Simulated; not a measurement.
Consider the formal exchange of groups at a Te–C bond: `C[Te]C=N` + SiH₄ → `N=C[Te][SiH3]` + CH₄.

Gas-phase electronic energies from the program, PBE0-D4/def2-TZVP geometries. CCSD(T)/CBS is the MP2 limit (def2-TZVPP, def2-QZVPP) plus CCSD(T) − MP2 in def2-TZVPP, frozen cores. This one scheme is used for every species. DFT in def2-TZVPP. Elements past krypton have def2 core potentials. For Te outer-core shells are correlated without core-valence functions, which leaves a few kJ/mol of doubt a bond. One conformer a species, not always the lowest.

| level | ΔE (kJ/mol) | difference from CCSD(T)/CBS |
| --- | --- | --- |
| PBE-D4 | -107.0 | -8.7 |
| r2SCAN-D4 | -107.1 | -8.8 |
| ωB97M-V | -96.4 | 1.9 |
| B2PLYP | -97.5 | 0.8 |
| PBE | -104.3 | -6.0 |
| r2SCAN | -106.5 | -8.2 |
| PBE0 | -103.6 | -5.3 |
| HF/def2-TZVPP | -89.8 | 8.5 |
| MP2/def2-TZVPP | -99.7 | -1.4 |
| SCS-MP2/def2-TZVPP | -93.1 | 5.2 |
| CCSD/def2-TZVPP | -93.0 | 5.3 |
| CCSD(T)/def2-TZVPP | -95.3 | 3.0 |
| HF/def2-QZVPP | -88.8 | 9.5 |
| MP2/def2-QZVPP | -101.0 | -2.7 |
| HF/CBS(def2) | -88.6 | 9.7 |
| MP2/CBS(def2) | -102.6 | -4.3 |
| CCSD(T)/CBS | -98.3 | 0 |

Largest T1 diagnostic among the species: 0.014.

The D4 term adds −4.5 kJ/mol with B3LYP and −2.6 kJ/mol with PBE0; it sums over pairs of atoms, weighted by their polarisabilities, and B3LYP, whose exchange is more repulsive, gets the larger term. In def2-TZVPP, CCSD(T) changes the Hartree–Fock value by −5.5 kJ/mol (the triples alone add −2.3 kJ/mol) and MP2 changes it by −9.9 kJ/mol.

B3LYP here is the variant with VWN-RPA as its local correlation; programs differ in this.

CCSD(T)/CBS has its own doubt, a few kJ/mol and more with outer-core shells, so smaller differences from it don't rank the levels.

Wall times of runs on species here (5 to 9 atoms): PBE-D4/def2-TZVPP single point (4 runs), 0.3 to 1.8 s each on 2 to 4 threads; r2SCAN-D4/def2-TZVPP single point (4 runs), 0.6 to 3.5 s each on 2 to 4 threads; CCSD(T)/def2-QZVPP single point (2 runs), 4.8 to 12 s each on 2 threads; CCSD(T)/def2-TZVPP single point (4 runs), 0.55 to 88 s each on 2 to 4 threads. The processor was Arm Neoverse V2 (where recorded). Some hosts were shared, and the program was a development build.
